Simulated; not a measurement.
Isolated molecules relaxed with PBE0-D4/def2-TZVP; ΔE leaves out vibrations. CBS: MP2 limit from def2 TZ/QZ plus the TZ coupled-cluster correction, frozen cores. DFT in def2-TZVPP. B3LYP here is the variant with VWN-RPA as its local correlation; programs differ in this. HSE06 is defined as in plane-wave codes. def2 core potentials past Kr. For Ga, Sn outer-core shells are correlated without core-valence functions, which leaves a few kJ/mol of doubt a bond. Scalar relativity is left out up to krypton. Each species was taken in one conformer, which may not be the lowest.

Reaction (redistribution): `[SiH3][O][GaH][SH]` + `[CH3][Sn]([OH])([OH])[OH]` → `[OH][Ga]([SH])[O][SiH3]` + `[CH3][SnH]([OH])[OH]`

`[SiH3][O][GaH][SH]`:

Cartesian coordinates in Å:
```
Si 0.054 1.503 -0.253
O 0.963 0.178 0.012
Ga 0.767 -1.568 0.301
S -1.285 -2.337 0.341
H 0.393 2.098 -1.573
H -1.403 1.169 -0.255
H 0.296 2.510 0.813
H 2.040 -2.425 0.502
H -1.826 -1.127 0.112
```

`[CH3][Sn]([OH])([OH])[OH]`:

Cartesian coordinates in Å:
```
C 0.609 1.502 0.864
Sn -0.090 -0.222 -0.128
O 1.111 -1.754 0.093
O -0.285 0.047 -2.059
O -1.844 -0.805 0.523
H 1.243 2.070 0.184
H -0.244 2.107 1.167
H 1.181 1.203 1.741
H 1.318 -2.170 -0.748
H -1.147 -0.237 -2.374
H -1.852 -1.741 0.740
```

`[OH][Ga]([SH])[O][SiH3]`:

Z-matrix (Å, degrees):
```
Si
O 1 1.632
H 1 1.486 2 110.1
H 1 1.495 2 110.7 3 -119.8
H 1 1.486 2 110.1 3 120.5
Ga 2 1.779 1 136.6 3 119.6
S 6 2.172 2 119.3 1 -179.9
O 6 1.774 2 119.8 1 0.1
H 7 1.345 6 91.6 2 0.0
H 8 0.961 6 113.3 2 -0.0
```

`[CH3][SnH]([OH])[OH]`:

Cartesian coordinates in Å:
```
C -0.363 -1.460 0.520
Sn 0.345 0.245 -0.523
O 1.538 1.343 0.591
O -1.284 1.305 -0.829
H -0.854 -2.143 -0.173
H -1.083 -1.134 1.270
H 0.468 -1.970 1.006
H 1.234 0.054 -1.965
H 1.127 1.637 1.408
H -1.127 2.123 -1.306
```

```csv
level,ΔE (kcal/mol),difference from CCSD(T)/CBS
LDA (SPW92),-2.7,0.0
PBE-D4,-2.1,0.6
revPBE-D4,-1.9,0.8
BLYP-D4,-1.8,0.9
r2SCAN-D4,-2.8,-0.1
B97M-V,-2.2,0.5
PBE0-D4,-3.0,-0.3
B3LYP-D4,-2.6,0.1
r2SCANh-D4,-3.1,-0.4
r2SCAN0-D4,-3.5,-0.8
HSE06-D4,-3.0,-0.3
BHLYP-D4,-3.3,-0.6
CAM-B3LYP-D4,-3.1,-0.4
ωB97X-V,-3.1,-0.4
ωB97M-V,-2.8,-0.1
B2PLYP,-3.5,-0.8
PBE-QIDH,-4.0,-1.3
PBE,-2.4,0.3
BLYP,-2.4,0.3
B3LYP,-3.1,-0.4
r2SCANh,-3.2,-0.5
r2SCAN0,-3.6,-0.9
HSE06,-3.2,-0.5
BHLYP,-3.8,-1.1
CAM-B3LYP,-3.4,-0.7
RPA@PBE/def2-TZVPP,-4.5,-1.8
HF/def2-SVP,-7.0,-4.3
MP2/def2-SVP,-6.6,-3.9
CCSD/def2-SVP,-7.0,-4.3
CCSD(T)/def2-SVP,-6.9,-4.2
HF/def2-TZVPP,-4.7,-2.0
MP2/def2-TZVPP,-4.3,-1.6
SCS-MP2/def2-TZVPP,-4.5,-1.8
CCSD/def2-TZVPP,-4.6,-1.9
CCSD(T)/def2-TZVPP,-4.3,-1.6
MP2/def2-QZVPP,-3.4,-0.7
SCS-MP2/def2-QZVPP,-3.5,-0.8
HF/CBS(def2),-4.5,-1.8
MP2/CBS(def2),-2.7,0.0
CCSD/CBS(def2),-3.0,-0.3
CCSD(T)/CBS,-2.7,0
```

Largest T1 diagnostic among the species: 0.014.

At CCSD(T), def2-SVP lies −4.2 kcal/mol from the extrapolated value and def2-TZVPP −1.6 kcal/mol. From PBE to PBE0 (25 % exact exchange), in def2-TZVPP and without D4, ΔE moves by −0.8 kcal/mol.

CCSD(T)/CBS has its own doubt, a few kJ/mol and more with outer-core shells, so smaller differences from it don't rank the levels.

Wall-clock times of runs on species here (9 to 11 atoms): revPBE-D4/def2-TZVPP single point (4 runs), 1.6 to 7.5 s each on 2 to 4 threads; BHLYP-D4/def2-TZVPP single point (4 runs), 2.3 to 12 s each on 2 to 4 threads; B3LYP-D4/def2-TZVPP single point (4 runs), 3.1 to 18 s each on 2 to 4 threads; B97M-V/def2-TZVPP single point (4 runs), 7.5 to 19 s each on 2 to 4 threads; CCSD(T)/def2-QZVPP single point, 21 s on one NVIDIA H100 GPU, with 2 threads; CCSD(T)/def2-TZVPP single point (4 runs), 11 s to 8.4 min each on 2 to 4 threads, plus one NVIDIA H100 GPU for one of the runs. They ran on various AMD EPYC, Arm Neoverse and Intel Xeon processors (where recorded). Some hosts and some GPUs were shared, and the program was a development build.
